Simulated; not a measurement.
Relaxation of C2H4OSi (drawn as OC1=C[SiH2]1; pre-relaxed with PBE/def2-TZVP). Method: frozen-core MP2/def2-TZVP, restricted as run.

Input:
```yaml
crystal:
  periodic: [false, false, false]
  atoms:
    - { symbol: O, position_ang: [1.808933, -0.804015, 0.032333] }
    - { symbol: C, position_ang: [0.014878, 0.973923, -0.019741] }
    - { symbol: Si, position_ang: [-1.227286, -0.36858, -0.003282] }
    - { symbol: C, position_ang: [0.585142, -0.243221, 0.010119] }
    - { symbol: H, position_ang: [2.480766, -0.091649, 0.023705] }
    - { symbol: H, position_ang: [0.323066, 2.019407, -0.038369] }
    - { symbol: H, position_ang: [-1.981938, -0.767943, -1.23041] }
    - { symbol: H, position_ang: [-2.003561, -0.717822, 1.225645] }
basis:
  gaussian: { orbitals: def2-TZVP }
correlation:
  method: mp2
scf:
  omitted_lower_state_checks: [cluster_reference, increment]
magnetization:
  spin_polarized: false
relax:
  f_tol: 0.004
  max_steps: 150
  escape_saddle: false
```

Output:

```
[...]
8 core orbitals not correlated
reference -12023.27981728 eV, -441.8473836131 hartree; 11, 11 occupied and 135, 135 virtual orbitals, 1121 factors
densities: 0.53 GiB planned
second order -17.90965019 eV of doubles, -0.00000000 eV of singles
the calculation of the forces begins
mean field evaluation 16: about -12022.8277 eV, gradient 2.0e0 eV
relax step   1: F+E_penalty+E_count = -12041.18946746 eV  Δ(F+E_penalty+E_count) = +0.000e0 eV  max|allowed force component| = 3.217e-1 eV/Å  Δτ_max = 0.0000 Å  (62 SCF iters, accepted)
these checks for a lower state are left out or cut short: starts, cluster_reference, orbital_swaps, neighbouring_geometries, increment
integrals: 0.16 GiB planned
1121 factors; integrals over basis functions are off by at most 3.4e-4 eV
mean field: 0.49 GiB planned
mean field -12023.30784266 eV, -441.8484135271 hartree, gradient 2.9e-6 eV, S^2 0.000000; 0 other end points of the search recorded, 0 dependent functions left out
8 core orbitals not correlated
reference -12023.30784266 eV, -441.8484135271 hartree; 11, 11 occupied and 135, 135 virtual orbitals, 1121 factors
densities: 0.53 GiB planned
second order -17.89280074 eV of doubles, -0.00000000 eV of singles
the calculation of the forces begins
relax step   2: F+E_penalty+E_count = -12041.20064340 eV  Δ(F+E_penalty+E_count) = -1.118e-2 eV  max|allowed force component| = 1.111e-1 eV/Å  Δτ_max = 0.0165 Å  (60 SCF iters, accepted)
these checks for a lower state are left out or cut short: starts, cluster_reference, orbital_swaps, neighbouring_geometries, increment
integrals: 0.16 GiB planned
1121 factors; integrals over basis functions are off by at most 3.3e-4 eV
mean field: 0.49 GiB planned
mean field evaluation 32: about -12022.8757 eV, gradient 8.9e-3 eV
mean field -12023.31835655 eV, -441.8487999054 hartree, gradient 2.8e-6 eV, S^2 0.000000; 0 other end points of the search recorded, 0 dependent functions left out
8 core orbitals not correlated
reference -12023.31835655 eV, -441.8487999054 hartree; 11, 11 occupied and 135, 135 virtual orbitals, 1121 factors
densities: 0.53 GiB planned
second order -17.88372281 eV of doubles, -0.00000000 eV of singles
the calculation of the forces begins
relax step   3: F+E_penalty+E_count = -12041.20207936 eV  Δ(F+E_penalty+E_count) = -1.436e-3 eV  max|allowed force component| = 4.110e-2 eV/Å  Δτ_max = 0.0099 Å  (62 SCF iters, accepted)
these checks for a lower state are left out or cut short: starts, cluster_reference, orbital_swaps, neighbouring_geometries, increment
integrals: 0.16 GiB planned
1121 factors; integrals over basis functions are off by at most 3.4e-4 eV
mean field: 0.49 GiB planned
mean field -12023.32005373 eV, -441.8488622754 hartree, gradient 2.8e-6 eV, S^2 0.000000; 0 other end points of the search recorded, 0 dependent functions left out
8 core orbitals not correlated
reference -12023.32005373 eV, -441.8488622754 hartree; 11, 11 occupied and 135, 135 virtual orbitals, 1121 factors
densities: 0.53 GiB planned
second order -17.88193925 eV of doubles, -0.00000000 eV of singles
the calculation of the forces begins
relax step   4: F+E_penalty+E_count = -12041.20199297 eV  Δ(F+E_penalty+E_count) = +8.639e-5 eV  max|allowed force component| = 4.858e-2 eV/Å  Δτ_max = 0.0080 Å  (62 SCF iters, rejected (line search))
these checks for a lower state are left out or cut short: starts, cluster_reference, orbital_swaps, neighbouring_geometries, increment
integrals: 0.16 GiB planned
1121 factors; integrals over basis functions are off by at most 3.3e-4 eV
mean field: 0.49 GiB planned
mean field evaluation 64: about -12023.3190 eV, gradient 1.3e-6 eV
mean field -12023.31904413 eV, -441.8488251735 hartree, gradient 2.8e-6 eV, S^2 0.000000; 0 other end points of the search recorded, 0 dependent functions left out
8 core orbitals not correlated
reference -12023.31904413 eV, -441.8488251735 hartree; 11, 11 occupied and 135, 135 virtual orbitals, 1121 factors
densities: 0.53 GiB planned
second order -17.88320091 eV of doubles, -0.00000000 eV of singles
the calculation of the forces begins
relax step   5: F+E_penalty+E_count = -12041.20224504 eV  Δ(F+E_penalty+E_count) = -1.657e-4 eV  max|allowed force component| = 1.079e-2 eV/Å  Δτ_max = 0.0039 Å  (62 SCF iters, accepted)
these checks for a lower state are left out or cut short: starts, cluster_reference, orbital_swaps, neighbouring_geometries, increment
integrals: 0.16 GiB planned
1121 factors; integrals over basis functions are off by at most 3.3e-4 eV
mean field: 0.49 GiB planned
mean field -12023.31980292 eV, -441.8488530586 hartree, gradient 2.8e-6 eV, S^2 0.000000; 0 other end points of the search recorded, 0 dependent functions left out
8 core orbitals not correlated
reference -12023.31980292 eV, -441.8488530586 hartree; 11, 11 occupied and 135, 135 virtual orbitals, 1121 factors
densities: 0.53 GiB planned
second order -17.88252442 eV of doubles, -0.00000000 eV of singles
the calculation of the forces begins
relax step   6: F+E_penalty+E_count = -12041.20232735 eV  Δ(F+E_penalty+E_count) = -8.230e-5 eV  max|allowed force component| = 5.157e-3 eV/Å  Δτ_max = 0.0064 Å  (61 SCF iters, accepted)
these checks for a lower state are left out or cut short: starts, cluster_reference, orbital_swaps, neighbouring_geometries, increment
integrals: 0.16 GiB planned
1121 factors; integrals over basis functions are off by at most 3.3e-4 eV
mean field: 0.49 GiB planned
mean field -12023.31936233 eV, -441.8488368670 hartree, gradient 2.8e-6 eV, S^2 0.000000; 0 other end points of the search recorded, 0 dependent functions left out
8 core orbitals not correlated
reference -12023.31936233 eV, -441.8488368670 hartree; 11, 11 occupied and 135, 135 virtual orbitals, 1121 factors
densities: 0.53 GiB planned
second order -17.88296704 eV of doubles, -0.00000000 eV of singles
the calculation of the forces begins
relax step   7: F+E_penalty+E_count = -12041.20232936 eV  Δ(F+E_penalty+E_count) = -2.017e-6 eV  max|allowed force component| = 2.481e-3 eV/Å  Δτ_max = 0.0007 Å  (61 SCF iters, accepted)
these checks for a lower state are left out or cut short: cluster_reference, increment
integrals: 0.16 GiB planned
1121 factors; integrals over basis functions are off by at most 3.3e-4 eV
mean field: 0.49 GiB planned
mean field evaluation 96: about -12022.8671 eV, gradient 2.0e0 eV
mean field -12023.31936233 eV, -441.8488368670 hartree, gradient 2.8e-6 eV, S^2 0.000000; 1 other end points of the search recorded, 0 dependent functions left out
8 core orbitals not correlated
reference -12023.31936233 eV, -441.8488368670 hartree; 11, 11 occupied and 135, 135 virtual orbitals, 1121 factors
densities: 0.53 GiB planned
second order -17.88296704 eV of doubles, -0.00000000 eV of singles
the calculation of the forces begins
Total energy: -12041.20232936 eV, -442.5060237841 hartree
Atom 0 at     1.808581    -0.796917     0.032184 Å, force     0.001356    -0.000487     0.000022 eV/Å
Atom 1 at     0.012725     0.966938    -0.019621 Å, force     0.001983    -0.000570     0.000029 eV/Å
Atom 2 at    -1.222768    -0.371666    -0.003179 Å, force    -0.000192     0.000799    -0.000018 eV/Å
Atom 3 at     0.579024    -0.253127     0.010263 Å, force    -0.001010     0.002481    -0.000059 eV/Å
Atom 4 at     2.456854    -0.074293     0.023144 Å, force    -0.000363    -0.000378     0.000004 eV/Å
Atom 5 at     0.336668     1.999695    -0.037845 Å, force    -0.000466    -0.000467     0.000005 eV/Å
Atom 6 at    -1.974890    -0.759961    -1.212598 Å, force    -0.000663    -0.000667     0.001061 eV/Å
Atom 7 at    -1.996195    -0.710569     1.207651 Å, force    -0.000645    -0.000710    -0.001044 eV/Å
Dipole moment:     0.121305     0.274862    -0.004541 e Å
Checks for a lower state left out: cluster_reference, increment
```

Vibrations at the relaxed geometry, end of the output:

```
Total energy: -12041.20232927 eV, -442.5060237805 hartree
Atom 0 at     1.808581    -0.796917     0.032184 Å, force     0.001357    -0.000487     0.000022 eV/Å
Atom 1 at     0.012725     0.966938    -0.019621 Å, force     0.001982    -0.000571     0.000029 eV/Å
Atom 2 at    -1.222768    -0.371666    -0.003179 Å, force    -0.000194     0.000797    -0.000018 eV/Å
Atom 3 at     0.579024    -0.253126     0.010263 Å, force    -0.001010     0.002479    -0.000059 eV/Å
Atom 4 at     2.456853    -0.074293     0.023144 Å, force    -0.000362    -0.000378     0.000005 eV/Å
Atom 5 at     0.336668     1.999695    -0.037845 Å, force    -0.000465    -0.000464     0.000005 eV/Å
Atom 6 at    -1.974890    -0.759961    -1.212598 Å, force    -0.000663    -0.000667     0.001061 eV/Å
Atom 7 at    -1.996195    -0.710569     1.207651 Å, force    -0.000644    -0.000710    -0.001044 eV/Å
Dipole moment:     0.121305     0.274862    -0.004541 e Å
Vibrations: 336.38 353.45 486.44 580.22 652.82 675.48 721.47 767.49 800.77 995.18 1032.58 1117.92 1362.49 1634.39 2295.11 2297.93 3229.10 3732.69 cm⁻¹, zero-point energy 1.430275 eV
Checks for a lower state left out: cluster_reference, increment
```

Outcome: the intended bonds are there; minimum. Another start of this set ends 37.8 kcal/mol lower at this level (bonds 1 C–C, 2 C–H, 1 C–O, 2 C–Si, 2 H–Si, 1 O–Si; Cs). Bonds are judged by distance (1.2 times the sum of covalent radii, 1.32 for bridging hydrogen, 1.5 where pieces are held stiffly; atoms across a flat four-ring of two O, N, S or halogen bridges, and doubly bridged s-block atoms, are not joined).
